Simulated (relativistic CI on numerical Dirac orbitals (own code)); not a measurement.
# Fr XXVII: computed level list

Method of calculation: Dirac-Coulomb-Breit CI, separate exchange-only KLI orbitals for each configuration, QED by a radiative potential, unscaled Slater integrals (own radial code, finite nucleus).

CI space (outside the closed core [Kr]): 4d10.4f14.5s, 4d10.4f14.5p, 4d10.4f13.5s2, 4d10.4f14.5d, 4d10.4f13.5s.5p, 4d10.4f14.5f, 4d10.4f14.5g, 4d10.4f13.5s.5d, 4d10.4f14.6s, 4d10.4f14.6p, 4d9.4f14.5s2, 4d10.4f13.5s.5f, 4d10.4f13.5s.6s, 4d10.4f14.6d, 4d10.4f13.5s.6p, 4d9.4f14.5s.5p, 4d10.4f14.6f, 4d10.4f14.7s, 4d10.4f13.5s.5g. Double excitations out of closed p, d and f shells are left out; levels of such configurations are missing from the list, as are those of other unlisted configurations, and high levels can miss mixing partners.

The lowest level is 4d10.4f14.5s 2S_1/2, with 100 % of that term; Hund's rules for 4d10.4f14.5s give 2S with J = 1/2, in agreement.

| No. | Configuration | Term | J | E (cm⁻¹) | % | Next component (%) | Landé g | jj configuration (%) |
| --- | --- | --- | --- | --- | --- | --- | --- | --- |
| 1 | 4d10.4f14.5s | 2S | 1/2 | 0 | 100 |  | 1.999 | 5s (100) |
| 2 | 4d10.4f14.5p | 2P° | 1/2 | 465686 | 100 |  | 0.663 | 5p1/2 (100) |
| 3 | 4d10.4f13.5s2 | 2F° | 7/2 | 737638 | 100 |  | 1.139 | 4f7/2^7 (100) |
| 4 | 4d10.4f13.5s2 | 2F° | 5/2 | 800144 | 100 |  | 0.852 | 4f5/2^5 4f7/2^8 (100) |
| 5 | 4d10.4f14.5p | 2P° | 3/2 | 862870 | 100 |  | 1.332 | 5p3/2 (100) |
| 6 | 4d10.4f13.5s.5p | 4D | 7/2 | 1142137 | 35 | 26 4F | 1.197 | 4f7/2^7 5s 5p1/2 (100) |
| 7 | 4d10.4f13.5s.5p | 2G | 7/2 | 1176637 | 34 | 29 4D | 1.111 | 4f7/2^7 5s 5p1/2 (97) |
| 8 | 4d10.4f13.5s.5p | 4G | 9/2 | 1178763 | 38 | 35 2G | 1.190 | 4f7/2^7 5s 5p1/2 (98) |
| 9 | 4d10.4f13.5s.5p | 2D | 5/2 | 1181139 | 30 | 24 4F | 1.084 | 4f7/2^7 5s 5p1/2 (95) |
| 10 | 4d10.4f13.5s.5p | 4G | 5/2 | 1206805 | 56 | 20 2F | 0.762 | 4f5/2^5 4f7/2^8 5s 5p1/2 (97) |
| 11 | 4d10.4f13.5s.5p | 2D | 5/2 | 1243181 | 34 | 21 4G | 1.009 | 4f5/2^5 4f7/2^8 5s 5p1/2 (97) |
| 12 | 4d10.4f13.5s.5p | 2G | 7/2 | 1243296 | 41 | 32 4G | 0.991 | 4f5/2^5 4f7/2^8 5s 5p1/2 (97) |
| 13 | 4d10.4f13.5s.5p | 4F | 3/2 | 1247500 | 49 | 36 2D | 0.660 | 4f5/2^5 4f7/2^8 5s 5p1/2 (99) |
| 14 | 4d10.4f13.5s.5p | 4G | 11/2 | 1539782 | 100 |  | 1.270 | 4f7/2^7 5s 5p3/2 (100) |
| 15 | 4d10.4f13.5s.5p | 2D | 3/2 | 1550431 | 67 | 32 4D | 0.918 | 4f7/2^7 5s 5p3/2 (97) |
| 16 | 4d10.4f13.5s.5p | 4D | 5/2 | 1554187 | 41 | 29 2F | 1.153 | 4f7/2^7 5s 5p3/2 (97) |
| 17 | 4d10.4f13.5s.5p | 4F | 7/2 | 1560071 | 33 | 33 2F | 1.222 | 4f7/2^7 5s 5p3/2 (99) |
| 18 | 4d10.4f13.5s.5p | 4F | 9/2 | 1560759 | 59 | 24 2G | 1.250 | 4f7/2^7 5s 5p3/2 (100) |
| 19 | 4d10.4f13.5s.5p | 4D | 1/2 | 1593122 | 100 |  | -0.009 | 4f5/2^5 4f7/2^8 5s 5p3/2 (100) |
| 20 | 4d10.4f14.5d | 2D | 3/2 | 1598129 | 98 | 1 4d10.4f13.5s.5p 2D | 0.799 | 5d3/2 (98) |
| 21 | 4d10.4f13.5s.5p | 4D | 3/2 | 1607271 | 51 | 30 4F | 0.880 | 4f5/2^5 4f7/2^8 5s 5p3/2 (96) |
| 22 | 4d10.4f13.5s.5p | 2G | 9/2 | 1611704 | 57 | 42 4G | 1.135 | 4f5/2^5 4f7/2^8 5s 5p3/2 (96) |
| 23 | 4d10.4f13.5s.5p | 4F | 5/2 | 1619405 | 28 | 27 2F | 1.039 | 4f5/2^5 4f7/2^8 5s 5p3/2 (83) |
| 24 | 4d10.4f13.5s.5p | 4F | 7/2 | 1623825 | 32 | 30 2F | 1.104 | 4f5/2^5 4f7/2^8 5s 5p3/2 (99) |
| 25 | 4d10.4f13.5s.5p | 2D | 5/2 | 1629932 | 66 | 25 4F | 1.138 | 4f7/2^7 5s 5p3/2 (79) |
| 26 | 4d10.4f13.5s.5p | 2G | 9/2 | 1636143 | 84 | 13 4F | 1.139 | 4f7/2^7 5s 5p3/2 (95) |
| 27 | 4d10.4f13.5s.5p | 2F | 7/2 | 1652560 | 73 | 17 2G | 1.116 | 4f7/2^7 5s 5p3/2 (97) |
| 28 | 4d10.4f14.5d | 2D | 5/2 | 1674970 | 95 | 4 4d10.4f13.5s.5p 2D | 1.196 | 5d5/2 (95) |
| 29 | 4d10.4f13.5s.5p | 2D | 3/2 | 1690617 | 77 | 20 4F | 0.720 | 4f5/2^5 4f7/2^8 5s 5p3/2 (97) |
| 30 | 4d10.4f13.5s.5p | 2G | 7/2 | 1699633 | 72 | 17 2F | 0.947 | 4f5/2^5 4f7/2^8 5s 5p3/2 (98) |
| 31 | 4d10.4f13.5s.5p | 2F | 5/2 | 1714831 | 78 | 9 4G | 0.873 | 4f5/2^5 4f7/2^8 5s 5p3/2 (97) |
| 32 | 4d10.4f13.5s.5d | 4P° | 5/2 | 2301209 | 72 | 22 4D° | 1.518 | 4f7/2^7 5s 5d3/2 (95) |
| 33 | 4d10.4f13.5s.5d | 2H° | 9/2 | 2320434 | 48 | 40 4H° | 0.963 | 4f7/2^7 5s 5d3/2 (98) |
| 34 | 4d10.4f13.5s.5d | 2P° | 3/2 | 2323509 | 34 | 25 4P° | 1.287 | 4f7/2^7 5s 5d3/2 (92) |
| 35 | 4d10.4f13.5s.5d | 4F° | 7/2 | 2326967 | 40 | 34 4D° | 1.234 | 4f7/2^7 5s 5d3/2 (98) |
| 36 | 4d10.4f13.5s.5d | 4H° | 11/2 | 2328896 | 54 | 36 2H° | 1.129 | 4f7/2^7 5s 5d3/2 (93) |
| 37 | 4d10.4f13.5s.5d | 4F° | 5/2 | 2339572 | 34 | 27 2F° | 1.040 | 4f7/2^7 5s 5d3/2 (91) |
| 38 | 4d10.4f13.5s.5d | 4F° | 9/2 | 2342704 | 36 | 32 4G° | 1.181 | 4f7/2^7 5s 5d3/2 (92) |
| 39 | 4d10.4f13.5s.5d | 2G° | 7/2 | 2345581 | 35 | 20 4G° | 1.007 | 4f7/2^7 5s 5d3/2 (89) |
| 40 | 4d10.4f13.5s.5d | 4H° | 7/2 | 2377724 | 79 | 15 2G° | 0.725 | 4f5/2^5 4f7/2^8 5s 5d3/2 (94) |
| 41 | 4d10.4f13.5s.5d | 4P° | 3/2 | 2380580 | 42 | 35 2D° | 1.300 | 4f5/2^5 4f7/2^8 5s 5d3/2 (62) |
| 42 | 4d10.4f13.5s.5d | 4D° | 1/2 | 2383699 | 45 | 37 4P° | 1.097 | 4f5/2^5 4f7/2^8 5s 5d3/2 (51) |
| 43 | 4d10.4f13.5s.5d | 4H° | 13/2 | 2384649 | 100 |  | 1.228 | 4f7/2^7 5s 5d5/2 (100) |
| 44 | 4d10.4f13.5s.5d | 4F° | 3/2 | 2389697 | 68 | 10 4P° | 0.691 | 4f5/2^5 4f7/2^8 5s 5d3/2 (75) |
| 45 | 4d10.4f13.5s.5d | 2H° | 9/2 | 2393762 | 43 | 41 4H° | 0.990 | 4f5/2^5 4f7/2^8 5s 5d3/2 (82) |
| 46 | 4d10.4f13.5s.5d | 2D° | 5/2 | 2393815 | 35 | 29 2F° | 0.998 | 4f5/2^5 4f7/2^8 5s 5d3/2 (96) |
| 47 | 4d10.4f13.5s.5d | 4D° | 5/2 | 2397353 | 31 | 22 2D° | 1.143 | 4f7/2^7 5s 5d5/2 (83) |
| 48 | 4d10.4f13.5s.5d | 2D° | 3/2 | 2403595 | 56 | 33 2P° | 1.000 | 4f7/2^7 5s 5d5/2 (66) |
| 49 | 4d10.4f13.5s.5d | 4D° | 7/2 | 2405100 | 36 | 27 2G° | 1.188 | 4f7/2^7 5s 5d5/2 (82) |
| 50 | 4d10.4f13.5s.5d | 4G° | 5/2 | 2405740 | 50 | 29 2D° | 0.816 | 4f5/2^5 4f7/2^8 5s 5d3/2 (84) |
| 51 | 4d10.4f13.5s.5d | 4G° | 11/2 | 2406294 | 76 | 20 2H° | 1.228 | 4f7/2^7 5s 5d5/2 (99) |
| 52 | 4d10.4f13.5s.5d | 4F° | 9/2 | 2407033 | 42 | 41 2G° | 1.202 | 4f7/2^7 5s 5d5/2 (88) |
| 53 | 4d10.4f13.5s.5d | 2F° | 7/2 | 2413839 | 55 | 28 4G° | 1.051 | 4f5/2^5 4f7/2^8 5s 5d3/2 (80) |
| 54 | 4d10.4f13.5s.5d | 2P° | 1/2 | 2422636 | 81 | 16 4D° | 0.615 | 4f7/2^7 5s 5d5/2 (46) |
| 55 | 4d10.4f13.5s.5d | 2H° | 11/2 | 2426980 | 80 | 15 4H° | 1.103 | 4f7/2^7 5s 5d5/2 (92) |
| 56 | 4d10.4f13.5s.5d | 2D° | 5/2 | 2435852 | 68 | 24 2F° | 1.114 | 4f7/2^7 5s 5d5/2 (92) |
| 57 | 4d10.4f13.5s.5d | 4P° | 1/2 | 2436419 | 60 | 21 4D° | 1.723 | 4f5/2^5 4f7/2^8 5s 5d5/2 (92) |
| 58 | 4d10.4f13.5s.5d | 2P° | 3/2 | 2437265 | 71 | 8 4P° | 1.258 | 4f7/2^7 5s 5d5/2 (59) |
| 59 | 4d10.4f13.5s.5d | 2F° | 7/2 | 2441659 | 75 | 16 2G° | 1.110 | 4f7/2^7 5s 5d5/2 (93) |
| 60 | 4d10.4f13.5s.5d | 2G° | 9/2 | 2446790 | 73 | 15 2H° | 1.088 | 4f7/2^7 5s 5d5/2 (90) |
| 61 | 4d10.4f13.5s.5d | 4D° | 3/2 | 2453839 | 45 | 27 2P° | 1.209 | 4f5/2^5 4f7/2^8 5s 5d5/2 (78) |
| 62 | 4d10.4f13.5s.5d | 2H° | 11/2 | 2457748 | 64 | 27 4H° | 1.116 | 4f5/2^5 4f7/2^8 5s 5d5/2 (97) |
| 63 | 4d10.4f13.5s.5d | 4F° | 5/2 | 2460860 | 35 | 32 4D° | 1.126 | 4f5/2^5 4f7/2^8 5s 5d5/2 (97) |
| 64 | 4d10.4f13.5s.5d | 4F° | 7/2 | 2468780 | 32 | 27 4G° | 1.113 | 4f5/2^5 4f7/2^8 5s 5d5/2 (98) |
| 65 | 4d10.4f13.5s.5d | 2G° | 9/2 | 2470381 | 36 | 33 4G° | 1.097 | 4f5/2^5 4f7/2^8 5s 5d5/2 (97) |
| 66 | 4d10.4f13.5s.5d | 2P° | 1/2 | 2480225 | 82 | 18 4D° | 0.543 | 4f5/2^5 4f7/2^8 5s 5d5/2 (87) |
| 67 | 4d10.4f13.5s.5d | 2H° | 9/2 | 2492925 | 66 | 26 2G° | 0.972 | 4f5/2^5 4f7/2^8 5s 5d5/2 (93) |
| 68 | 4d10.4f13.5s.5d | 2D° | 3/2 | 2494624 | 78 | 10 4F° | 0.822 | 4f5/2^5 4f7/2^8 5s 5d5/2 (92) |
| 69 | 4d10.4f13.5s.5d | 2F° | 5/2 | 2503462 | 72 | 16 2D° | 0.901 | 4f5/2^5 4f7/2^8 5s 5d5/2 (92) |
| 70 | 4d10.4f13.5s.5d | 2G° | 7/2 | 2509347 | 77 | 14 2F° | 0.926 | 4f5/2^5 4f7/2^8 5s 5d5/2 (91) |

Energies count from the lowest computed level; ° marks odd parity. Filled j subshells are mostly left out of the jj labels.

The mean weight of the leading LS term, summed over parents, in these 70 levels is 60 %, and that of the leading jj configuration (from the same eigenvectors) 91 %, so jj coupling describes them better and the LS labels are nominal.

At this charge transitions that keep the count of f electrons are usually good to a few per cent. Levels that differ in their count of f electrons can be misplaced by several ten thousand cm⁻¹, since the correlation energy of f electrons is missing or only estimated; rates across such gaps can be off by orders of magnitude.

LS names give the leading component of a level, which can be under half, so a name can repeat, a term be missing and a line seem to break the LS rules.

The calculation behind this took 1.1 s on one thread of Intel Xeon 6975P-C (Granite Rapids). The host was shared, so the time is rough.
